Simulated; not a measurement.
A CCSD(T) single point on C₂H₈N₂Si, SMILES `CN(C)[Si]N`.

```yaml
crystal:
  periodic: [false, false, false]
  atoms:
    - {symbol: C, position_ang: [-1.005963, 0.656931, 0.063104]}
    - {symbol: N, position_ang: [0.041112, -0.311107, 0.263164]}
    - {symbol: C, position_ang: [-0.176425, -1.122509, 1.439527]}
    - {symbol: Si, position_ang: [1.471911, -0.606364, -0.654103]}
    - {symbol: N, position_ang: [1.407577, 0.614803, -1.860789]}
    - {symbol: H, position_ang: [-1.009638, 1.420775, 0.852229]}
    - {symbol: H, position_ang: [-0.905999, 1.162998, -0.897103]}
    - {symbol: H, position_ang: [-1.990306, 0.171221, 0.072650]}
    - {symbol: H, position_ang: [0.634991, -1.846713, 1.548738]}
    - {symbol: H, position_ang: [-0.209619, -0.510531, 2.350500]}
    - {symbol: H, position_ang: [-1.122643, -1.675319, 1.374038]}
    - {symbol: H, position_ang: [0.751215, 1.370727, -1.979527]}
    - {symbol: H, position_ang: [2.134190, 0.640289, -2.557528]}
basis:
  gaussian: {orbitals: def2-TZVPP}
correlation: {method: ccsd_t}
output: {orbitals: {seedname: orbitals}}
```

```sh
$ dft run in.yaml --threads 4 --pin off --events-out ev --progress --plain --max-ram 10444MiB
```

The program prints (abridged):

```
Functional definition: HF
1627 factors; integrals over basis functions are off by at most 9.7e-4 eV
mean field evaluation 1: about -13010.5166 eV, gradient 4.7e1 eV
mean field evaluation 2: about -13010.7638 eV, gradient 4.7e1 eV
mean field evaluation 4: about -13015.8950 eV, gradient 4.9e0 eV
mean field evaluation 8: about -13015.9896 eV, gradient 3.8e-1 eV
mean field evaluation 16: about -13015.9902 eV, gradient 1.5e-6 eV
mean field -13015.99023271 eV, -478.3288184971 hartree, gradient 1.5e-6 eV, S^2 0.000000; 0 other end points of the search recorded, 0 dependent functions left out
9 core orbitals not correlated: weight in the atoms' cores, before any rotation towards them, 1.000 or more for the frozen orbitals, at most 0.000 for the correlated occupied ones
reference -13015.99023271 eV, -478.3288184971 hartree; 15, 15 occupied and 254, 254 virtual orbitals, 1627 factors
second order -24.07045814 eV of doubles, -0.00000000 eV of singles
cycle   1  -24.58198107 eV  change   -5.1e-1 eV  update   1.1e-1
cycle   2  -25.19695663 eV  change   -6.1e-1 eV  update   3.3e-2
cycle   3  -25.32392913 eV  change   -1.3e-1 eV  update   1.7e-2
cycle   4  -25.30944892 eV  change    1.4e-2 eV  update   4.4e-3
cycle   5  -25.30854783 eV  change    9.0e-4 eV  update   2.4e-3
cycle   6  -25.30888987 eV  change   -3.4e-4 eV  update   8.0e-4
cycle   7  -25.30850051 eV  change    3.9e-4 eV  update   3.5e-4
cycle   8  -25.30850130 eV  change   -7.9e-7 eV  update   1.1e-4
cycle   9  -25.30853702 eV  change   -3.6e-5 eV  update   4.5e-5
cycle  10  -25.30851678 eV  change    2.0e-5 eV  update   1.7e-5
perturbative correction -1.04839949 eV, -0.0385279706 hartree
Total energy: -13042.34714898 eV, -479.2974173046 hartree
```

Run time 4.5 min (4 threads of an Arm Neoverse V1 on a shared host); peak host memory 7.9 GiB.

The correlation energy is -26.357 eV, 4.0 % of it from (T); the T1 diagnostic reads 0.0126.
